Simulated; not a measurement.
Species: the nobelium ion No43+. Configuration: [Kr] 4d10 4f13 (the NIST ground configuration).

Method: Dirac Kohn-Sham, relativistic LDA (MacDonald-Vosko exchange, VWN5 correlation), spin-unpolarised, spherical densities, finite nucleus; open shells fill j = l - 1/2 first; Fermi nuclear charge, rms radius 5.9 fm (estimated from 0.836 A^(1/3) + 0.57 fm); computed with a radial shooting solver on a logarithmic mesh with Libxc functionals.

Energy parts (hartree):
part                       energy
total                 -35613.7690
kinetic                46477.2671
electron-nucleus      -90948.0004
Hartree                 9254.6201
exchange-correlation    -397.6557

Orbitals (lengths in bohr, moments of r in powers of bohr):
orbital  occ.  eigenvalue (hartree)      <r>      <r^2>
1s1/2       2             -5507.888  0.01169  0.0001951
2s1/2       2             -1120.478  0.04809   0.002816
2p1/2       2             -1088.403  0.03826   0.001886
2p3/2       4             -853.9787  0.04987   0.003035
3s1/2       2             -334.9007   0.1256    0.01823
3p1/2       2             -319.8984   0.1170    0.01614
3p3/2       4             -264.0337   0.1376    0.02204
3d3/2       4             -240.6467   0.1177    0.01626
3d5/2       6             -229.9657   0.1236    0.01780
4s1/2       2             -130.2049   0.2669    0.08053
4p1/2       2             -123.1397   0.2628    0.07873
4p3/2       4             -107.1465   0.2991     0.1015
4d3/2       4             -96.06152   0.2897    0.09641
4d5/2       6             -93.15333   0.2996     0.1028
4f5/2       6             -78.67079   0.2765    0.08763
4f7/2       7             -77.81168   0.2810    0.09032

The highest occupied level is 4f7/2 at -2117.4 eV. For comparison, the ionisation energy in NIST's Atomic Spectra Database is 2010 eV (theoretical). In exact Kohn-Sham theory the highest level is minus the ionisation energy, but local and semilocal functionals leave it too shallow, through self-interaction and a potential that decays too fast; potentials with the right tail come closer. The electron density at the nucleus is 1.416e+07 e/bohr^3. Summed over all electrons, <r^2> = 3.236 bohr^2, which gives a Langevin (diamagnetic) susceptibility term of -2.56 x 10^-6 cm^3/mol.

Beside tabulated values, note that spin-unpolarised runs miss the spin-polarisation part of the exchange energy of open shells.

The calculation behind this took 0.1 s of wall time on one thread (processor not recorded).
